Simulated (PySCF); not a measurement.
Here is a job for PySCF.
```python
from pyscf import gto, scf, dft

mol = gto.Mole()
mol.atom = '''
    O     0.35340302    1.40601937   -0.68702545
    P    -0.14892471    0.22206164   -0.05069727
    O    -0.43612894    0.14285940    1.46560672
    O    -1.14891758   -0.74359101   -0.70983484
    O     1.29229882   -0.97642049   -0.05329354
    H    -0.39084752    0.98346028    1.92529065
    H    -1.32370569   -0.58065029   -1.63908503
    H     2.17992160   -0.58838213   -0.15370842
    H     1.28325968   -1.77629082    0.50433873
'''
mol.basis = '6-31g'
mol.charge = 1
mol.verbose = 4
mol.build()

mf = dft.RKS(mol)
mf.xc = 'b3lyp'
mf.kernel()
mf.analyze()
```

Task: Give the HOMO-LUMO gap at the level B3LYP/6-31G (PySCF).

Result: 8.28 eV

Task: What is the computed nuclear repulsion energy (B3LYP/6-31G)?

Result: 288.5791 Eh

Task: Predict the total energy from B3LYP/6-31G.

Result: -644.1374 Eh

Task: Predict the number of basis functions from B3LYP/6-31G.

Result: 57

Task: Predict the HOMO energy from B3LYP/6-31G.

Result: -14.88 eV
